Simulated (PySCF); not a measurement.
## SMILES CCO[C@]1(C)C[C@@H]1O, C₆H₁₂O₂

Molfile (atoms numbered from 1):
```
C6H12O2
     RDKit          3D

 20 20  0  0  0  0  0  0  0  0999 V2000
    0.4376   -2.5783   -1.0409 C   0  0  0  0  0  0  0  0  0  0  0  0
    0.8099   -1.1478   -0.6855 C   0  0  0  0  0  0  0  0  0  0  0  0
   -0.3866   -0.4310   -0.4300 O   0  0  0  0  0  0  0  0  0  0  0  0
   -0.2195    0.8349    0.1502 C   0  0  2  0  0  0  0  0  0  0  0  0
    0.3255    1.9113   -0.7625 C   0  0  0  0  0  0  0  0  0  0  0  0
    0.1204    0.8671    1.6252 C   0  0  0  0  0  0  0  0  0  0  0  0
   -1.2877    1.1543    1.1592 C   0  0  2  0  0  0  0  0  0  0  0  0
   -2.3028    0.2432    1.3906 O   0  0  0  0  0  0  0  0  0  0  0  0
   -0.2221   -2.5824   -1.9040 H   0  0  0  0  0  0  0  0  0  0  0  0
    1.3328   -3.1479   -1.2728 H   0  0  0  0  0  0  0  0  0  0  0  0
   -0.0786   -3.0505   -0.2093 H   0  0  0  0  0  0  0  0  0  0  0  0
    1.4567   -1.1263    0.2028 H   0  0  0  0  0  0  0  0  0  0  0  0
    1.3547   -0.6827   -1.5185 H   0  0  0  0  0  0  0  0  0  0  0  0
    1.3772    1.7347   -0.9848 H   0  0  0  0  0  0  0  0  0  0  0  0
   -0.2331    1.9199   -1.6963 H   0  0  0  0  0  0  0  0  0  0  0  0
    0.2304    2.8824   -0.2860 H   0  0  0  0  0  0  0  0  0  0  0  0
    0.7206    1.6812    1.9983 H   0  0  0  0  0  0  0  0  0  0  0  0
    0.2885   -0.0767    2.1215 H   0  0  0  0  0  0  0  0  0  0  0  0
   -1.6582    2.1692    1.2299 H   0  0  0  0  0  0  0  0  0  0  0  0
   -2.0708   -0.5641    0.9096 H   0  0  0  0  0  0  0  0  0  0  0  0
  1  2  1  0
  2  3  1  0
  4  3  1  6
  4  5  1  0
  4  6  1  0
  6  7  1  0
  7  8  1  0
  7  4  1  0
  1  9  1  0
  1 10  1  0
  1 11  1  0
  2 12  1  0
  2 13  1  0
  5 14  1  0
  5 15  1  0
  5 16  1  0
  6 17  1  0
  6 18  1  0
  7 19  1  6
  8 20  1  0
M  END
```

Computed with TDDFT LC-wPBE/def2-SVPD circular dichroism and optical rotation, one conformer, gas phase (PySCF). Geometry: GFN2-xTB.

The molecule is flexible and this is one conformer; a measurement averages over conformers.

Question: Draw the ECD and absorption spectra from the lowest 8 states, each a Gaussian of half-width 0.25 eV at 1/e height.

Answer: 
| E (eV) | λ (nm) | Δε (L mol⁻¹ cm⁻¹) | ε (L mol⁻¹ cm⁻¹) |
| --- | --- | --- | --- |
| 6.94 | 179 | -0.06 | 8.27 |
| 7.09 | 175 | -0.49 | 63.6 |
| 7.24 | 171 | -1.84 | 238 |
| 7.39 | 168 | -3.34 | 434 |
| 7.54 | 164 | -2.85 | 390 |
| 7.69 | 161 | -0.09 | 220 |
| 7.84 | 158 | +5.42 | 330 |
| 7.99 | 155 | +12.20 | 887 |
| 8.14 | 152 | +8.96 | 1580 |
| 8.29 | 150 | -4.49 | 1820 |
| 8.44 | 147 | -10.66 | 1450 |
| 8.59 | 144 | -7.39 | 1490 |
| 8.74 | 142 | +0.31 | 3180 |

Δε uses R in velocity form, ε uses f in length form. Only the states computed contribute, so the short-wavelength end is incomplete.

Cost: the PySCF run behind this (20 atoms in its input) took 2.2 min on one thread of Intel Xeon Platinum 8259CL, with a peak memory of 1 GiB. The host was shared, so the time is rough.
